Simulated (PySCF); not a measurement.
# Telling isomers of C₅H₅F₃O apart by NMR

No solvent, relativity neglected, one averaged value for each set of equivalent atoms, single conformer. GFN2-xTB structure; σ from GIAO-PBE0/pcSseg-1; PySCF 2.14.0 with density-fitted response routines.

Scale: ¹H (σref 31.72), ¹³C (σref 186.93) vs TMS (reference shieldings calculated alike). Splittings of carbon signals by F and P are missing where no couplings were computed. Where no couplings were computed, multiplicities follow the n + 1 count of equivalent neighbours, and m marks all less simple cases (inequivalent or close neighbours, rings, F or P nearby). Shifts are as computed. Against solution values, carbons near 30 ppm lie about +3 ppm off and those near 130 ppm about +5 ppm. Of 1211 compounds with measured shifts, 218 miss one by over three times the rms of a fit or turn the order of signals round; such compounds aren't used in these exercises.

(1) Tabulate the signals of `C=C1[C@@H](F)O[C@@H]1C(F)F`, `C=C(O/C=C/F)C(F)F`, `C=CC(OCF)=C(F)F` and their relative energies.

(2) What is the quickest way to tell C=C1[C@@H](F)O[C@@H]1C(F)F from C=CC(OCF)=C(F)F?

(3) What is the quickest way to tell C=C(O/C=C/F)C(F)F from C=CC(OCF)=C(F)F?

(4) What is the quickest way to tell C=C1[C@@H](F)O[C@@H]1C(F)F from C=C(O/C=C/F)C(F)F?

Results:

(1) 
```tsv
SMILES	carbon types	δC	δH	E rel. (kcal/mol)
C=C1[C@@H](F)O[C@@H]1C(F)F	1×C 3×CH 1×CH2	149.6, 121.4, 120.5, 118.3, 87.7	6.52 (m, 1H), 6.26 (m, 1H), 5.95 (m, 1H), 5.84 (m, 1H), 5.35 (m, 1H)	0.0
C=C(O/C=C/F)C(F)F	1×C 3×CH 1×CH2	165.9, 154.3, 140.0, 118.7, 93.7	7.55 (m, 1H), 7.28 (m, 1H), 6.26 (m, 1H), 5.31 (m, 1H), 4.79 (m, 1H)	11.7
C=CC(OCF)=C(F)F	2×C 1×CH 2×CH2	165.4, 132.5, 122.7, 121.7, 103.2	6.58 (m, 1H), 6.05 (m, 2H), 6.02 (m, 1H), 5.65 (m, 1H)	9.6
```

Energies are electronic energies at PBE0/pcSseg-1 on these geometries, without zero-point or thermal terms, each for the one conformer computed, which needn't be the lowest.

(2) Both give the same number of carbon signals, but DEPT or the intensities differ. The first has an allylic sp3 CH bonded to O at 87.7 ppm, the second an alkene carbon bearing oxygen (C) at 122.7 ppm. Their most deshielded carbons lie at 149.6 and 165.4 ppm.

(3) Both give the same number of carbon signals, but DEPT or the intensities differ. The first has a β carbon of an enol-ether or enamine type C=C (CH) at 154.3 ppm, the second an alkene carbon bearing oxygen (C) at 122.7 ppm. Their most deshielded carbons lie at 165.9 and 165.4 ppm. In the proton spectra the most deshielded non-exchanging signals are 7.55 (m, 1H) and 6.58 (m, 1H).

(4) Both give the same number of carbon signals, with the same numbers of each carbon type, so the positions decide. The first has an allylic sp3 CH bonded to O at 87.7 ppm, the second a β carbon of an enol-ether or enamine type C=C (CH) at 154.3 ppm. Their most deshielded carbons lie at 149.6 and 165.9 ppm. In the proton spectra the most deshielded non-exchanging signals are 6.52 (m, 1H) and 7.55 (m, 1H).

Time and hardware: 3 timed runs behind this (PBE0/pcSseg-1 NMR shielding; inputs of 14 atoms) took 46 to 55 s of wall time each, on one thread of Arm Neoverse N1 (where recorded). Some hosts were shared with other jobs.
